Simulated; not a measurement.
The numbers below are computed, except where a source is named.
Isoelectronic series with 59 electrons, all held in the configuration [Xe] 4f3 6s2, which need not be the ground one along the series. Level of theory: scalar-relativistic Kohn-Sham, LDA (Slater exchange, Perdew-Wang correlation), spin-polarised, spherical densities, finite nucleus; open shells are filled with parallel spins first (spin-orbit coupling, left out, can overturn this in heavy ions); Fermi nuclear charge, rms radius of each element as measured or else 0.836 A^(1/3) + 0.57 fm (a radial shooting solver on a logarithmic mesh with Libxc functionals). Total energies (hartree) and mean radii <r> (bohr) (* marks an orbital that is empty in some or all of the ions):

ion    E (hartree)  4f down*   4f up  6s down   6s up
Pr      -9230.1858     1.309   1.178    4.494   4.408
Gd5+   -11254.1429    0.7078  0.7021    2.492   2.482
Tm10+  -13515.1302    0.5586  0.5560    1.871   1.867
W15+   -16021.6100    0.4705  0.4689    1.524   1.521
Au20+  -18784.5989    0.4094  0.4083    1.293   1.291
Po25+  -21817.2764    0.3637  0.3629    1.124   1.123
Ac30+  -25135.8314    0.3279  0.3272   0.9943  0.9933
Pu35+  -28759.2027    0.2988  0.2983   0.8904  0.8896
Es40+  -32713.5777    0.2747  0.2742   0.8045  0.8039
Rf45+  -37026.5432    0.2542  0.2539   0.7321  0.7316
Mt50+  -41737.1345    0.2367  0.2364   0.6697  0.6693

4f down drops below 6s down between Pr and Gd5+. 4f up drops below 6s up between Pr and Gd5+.

Run times: 11 timed runs behind this took 0.24 to 0.27 s of wall time each (median 0.26 s), on one thread (processor not recorded).
